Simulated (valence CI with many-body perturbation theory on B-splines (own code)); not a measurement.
Forbidden lines of Ra²³⁺

Method: configuration interaction combined with many-body perturbation theory (CI+MBPT): five valence electrons over a frozen Dirac-Fock core [Kr] 4d10 4f14, radial functions for each j: 11 s, 11 p, 10 d, 8 f, 5 g, 2 h, with the one-electron correlation potential Σ1 (screened to all orders), the two-electron term Σ2, the three-electron term Σ3, Breit, model QED; selected single and double excitations, second order for the rest, scaled by the run's own slope (own B-spline code, finite nucleus).

No measured levels were compared; by estimate levels hold to about 250 cm⁻¹ or 0.2 % of their energy and the worst to 1 %, as in measured heavy ions of charge 2 to 7; those with d or f electrons hold less well. The list stops below the first excitations out of the core.

Lines 1 to 12 of 12 in falling wavelength, among levels below 885650 cm⁻¹, chosen from the decays that carry over 1 % of a level's rate. Wavelengths and rates use the calculated energies, so an error of 2000 cm⁻¹ moves a line at 269.4 Å by 0.54 % and its rate by three times that or more. Electric multipoles are in the length gauge, E1 and E2 with the static RPA response of the core. Weak lines are less certain than strong ones. Lines between different terms over intervals too small for the method are left out, as are lines whose strength nearly cancels.

Levels are named by their leading jj configuration (3d3/2^4 stands for four electrons in 3d with j = 3/2), which in mixed levels can hold well under half, so a name can repeat and another be missing.

| λ vac (Å) | Upper | Lower | Type | A (s⁻¹) | Branch % |
| --- | --- | --- | --- | --- | --- |
| 269.4 | (5s^2 5p1/2 5p3/2^2) J=3/2 | (5s^2 5p1/2^2 5p3/2) J=3/2 | M1 | 9.60e+05 | 97.8 |
| 269.4 | (5s^2 5p1/2 5p3/2^2) J=3/2 | (5s^2 5p1/2^2 5p3/2) J=3/2 | E2 | 2.14e+04 | 2.2 |
| 266.0 | (5s^2 5p3/2^3) J=3/2 | (5s^2 5p1/2 5p3/2^2) J=1/2 | M1 | 2.43e+05 | 11.8 |
| 266.0 | (5s^2 5p3/2^3) J=3/2 | (5s^2 5p1/2 5p3/2^2) J=1/2 | E2 | 2.79e+04 | 1.4 |
| 252.9 | (5s^2 5p1/2 5p3/2^2) J=5/2 | (5s^2 5p1/2^2 5p3/2) J=3/2 | M1 | 1.69e+05 | 65.4 |
| 252.9 | (5s^2 5p1/2 5p3/2^2) J=5/2 | (5s^2 5p1/2^2 5p3/2) J=3/2 | E2 | 8.94e+04 | 34.6 |
| 245.9 | (5s^2 5p3/2^3) J=3/2 | (5s^2 5p1/2 5p3/2^2) J=5/2 | M1 | 2.98e+05 | 14.5 |
| 245.9 | (5s^2 5p3/2^3) J=3/2 | (5s^2 5p1/2 5p3/2^2) J=5/2 | E2 | 1.72e+05 | 8.3 |
| 234.7 | (5s^2 5p1/2 5p3/2^2) J=1/2 | (5s^2 5p1/2^2 5p3/2) J=3/2 | M1 | 6.24e+05 | 87.4 |
| 234.7 | (5s^2 5p1/2 5p3/2^2) J=1/2 | (5s^2 5p1/2^2 5p3/2) J=3/2 | E2 | 9.01e+04 | 12.6 |
| 232.0 | (5s^2 5p3/2^3) J=3/2 | (5s^2 5p1/2 5p3/2^2) J=3/2 | M1 | 1.26e+06 | 61.3 |
| 232.0 | (5s^2 5p3/2^3) J=3/2 | (5s^2 5p1/2 5p3/2^2) J=3/2 | E2 | 3.93e+04 | 1.9 |

Run time: the run behind this needed 1.9 min of wall time on one thread of Arm Neoverse V2. The host was shared with other jobs, which can slow a run.
